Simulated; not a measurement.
Reactions of Cl₂H₅NSi₂, SMILES `[SiH3]N[SiH](Cl)Cl`.

Computed with an electronic-structure code on PBE0-D4/def2-TZVP structures; ΔE is electronic, products minus reactants. CCSD(T)/CBS is the MP2 limit (def2-TZVPP, def2-QZVPP) plus CCSD(T) − MP2 in def2-TZVPP, frozen cores. This one scheme is used for every species, atoms too. DFT in def2-TZVPP. B3LYP here is the variant with VWN-RPA as its local correlation; programs differ in this. Open shells (•) are unrestricted, without spin–orbit coupling. Spin–orbit coupling would lower the free atoms: a little for Cl, Si. For Ge outer-core shells are correlated without core-valence functions, so the limit isn't a true one: a few kJ/mol of doubt a bond, and 10 to 20 or more in all where bonds break to atoms. Scalar relativity is left out up to krypton. Each species was taken in one conformer, which may not be the lowest. Close contacts that the SMILES don't draw, and that count in the energies: O···B 1.68 Å in `BCO`.

| reaction | B2PLYP (eV) | B3LYP-D4 (eV) | HF/CBS(def2) (eV) |
| --- | --- | --- | --- |
| `[SiH3]N[SiH](Cl)Cl` → `[NH][SiH](Cl)Cl`• + `[SiH3]`• | 4.82 | 4.77 | 3.74 |
| `[SiH3]N[SiH](Cl)Cl` → `N[SiH](Cl)Cl` + `[SiH2]` | 2.95 | 2.96 | 2.89 |
| `[SiH3]N[SiH](Cl)Cl` + `[SiH3][NH][AlH][Cl]` → `[SiH3][N]([SiH3])[AlH][Cl]` + `N[SiH](Cl)Cl` | 0.03 | 0.00 | 0.07 |
| `[SiH3]N[SiH](Cl)Cl` → `[NH][SiH3]`• + `Cl[SiH]Cl`• | 4.96 | 4.90 | 3.92 |
| `[SiH3]N[SiH](Cl)Cl` → 2 Cl• + 5 H• + N• + 2 Si• | 33.21 | 33.60 | 24.96 |
| `[SiH3]N[SiH](Cl)Cl` + `C=C[SiH2]N` → `C=C[SiH2]N[SiH](Cl)Cl` + `N[SiH3]` | 0.02 | -0.04 | 0.06 |
| `[SiH3]N[SiH](Cl)Cl` + `C[SiH3]` → `C[SiH2][SiH](Cl)Cl` + `N[SiH3]` | 0.83 | 0.77 | 0.97 |
| `[SiH3]N[SiH](Cl)Cl` + `BCO` → `BCO[SiH3]` + `N[SiH](Cl)Cl` | -0.38 | -0.40 | -0.75 |
| `[SiH3]N[SiH](Cl)Cl` + `[OH][Ge][F]` → `[F][Ge][O][SiH3]` + `N[SiH](Cl)Cl` | -0.47 | -0.45 | -0.58 |
| `[SiH3]N[SiH](Cl)Cl` + `O[SiH2][SiH3]` → `[SiH3]O[SiH2][SiH3]` + `N[SiH](Cl)Cl` | -0.55 | -0.56 | -0.67 |

Task: Give the CCSD(T)/CBS values in the same order. (Estimate.)

Result: The calculation gave: 5.06, 3.01, -0.02, 5.25, 33.86, -0.03, 0.81, -0.31, -0.43, -0.53 eV.

Largest T1 diagnostic: 0.015, for `[OH][Ge][F]`.

Wall-clock times of runs on species here (3 to 14 atoms): PBE0-D4/def2-TZVPP single point (20 runs), 0.25 to 9.5 s each on 2 to 4 threads, plus one NVIDIA H100 GPU for 2 of the runs; MP2/def2-QZVPP single point (16 runs), 3.6 to 51 s each on 2 to 4 threads, plus one NVIDIA H100 GPU for 2 of the runs; CCSD(T)/def2-QZVPP single point (3 runs), 2.1 to 49 s each on 2 to 4 threads; PBE0-D4/def2-TZVP vibrational analysis (19 runs), 0.9 s to 5.3 min each on 2 to 4 threads, plus one NVIDIA H100 GPU for one of the runs. They ran on various AMD EPYC, Arm Neoverse and Intel Xeon processors (where recorded). Some hosts and some GPUs were shared, and the program was a development build.
